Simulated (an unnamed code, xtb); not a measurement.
Ranking isomers of C5H6ClFGe

4 gas-phase structures of C5H6ClFGe, from a drawn sample of its isomers (lower ones may exist). Each was relaxed with GFN2-xTB; where two conformers were screened, the lower at r2SCAN-D4/def2-SVP is listed:

A. `FC1=C[CH2][GeH2][CH]=C1Cl`, a singlet
B. `[CH3][Ge@@H]1[CH]=C(F)C=[C]1Cl`, a singlet
C. `C#C[C@@H]1C[C@]1(F)[GeH2][Cl]`, a singlet
D. `FCC1=[CH][GeH2][CH]=C1Cl`, a singlet

Task: Estimate their order in r2SCAN-D4/def2-SVP energy at these geometries, lowest first.

Result: Calculated order at r2SCAN-D4/def2-SVP: B (0.000), A (0.148), D (0.482), C (1.094) eV.

Energies above the lowest of each column, in eV; the last columns are at B3LYP-D3(BJ)/def2-SVP geometries and were run for some of them only (a dash: not run or not comparable):

```
structure  GFN2-xTB  HF/STO-3G  r2SCAN-D4/def2-SVP  B3LYP-D3(BJ)/def2-SVP  CCSD(T)/def2-SVP + ΔMP2/def2-TZVPP
        B     0.375      0.000               0.000                  0.000                               0.000
        A     0.183      0.108               0.148                  0.119                               0.296
        D     0.415      0.557               0.482                  0.421                               0.411
        C     0.000      1.015               1.094                      –                                   –
```

CCSD(T)/def2-SVP + ΔMP2/def2-TZVPP puts B lowest of those it was run on; GFN2-xTB picks C. Flexible structures stand in one conformer each, not always the lowest. Frequencies (GFN2-xTB) were run for A, B, D alone. The ΔMP2 step shifts differences by up to 0.156 eV, which makes them less sure. ΔMP2 is the change of the MP2 energy from the smaller to the larger basis.

Over these structures GFN2-xTB departs from r2SCAN-D4/def2-SVP by 0.453 eV on average once a common shift is removed. The r2SCAN-D4/def2-SVP energy: about 2.5 s on a shared host (unnamed code, xtb 6.7.1).

Hardware for the timed runs behind this: 4 threads of Arm Neoverse V2. The machines were shared with other jobs. The unnamed code was a development build.
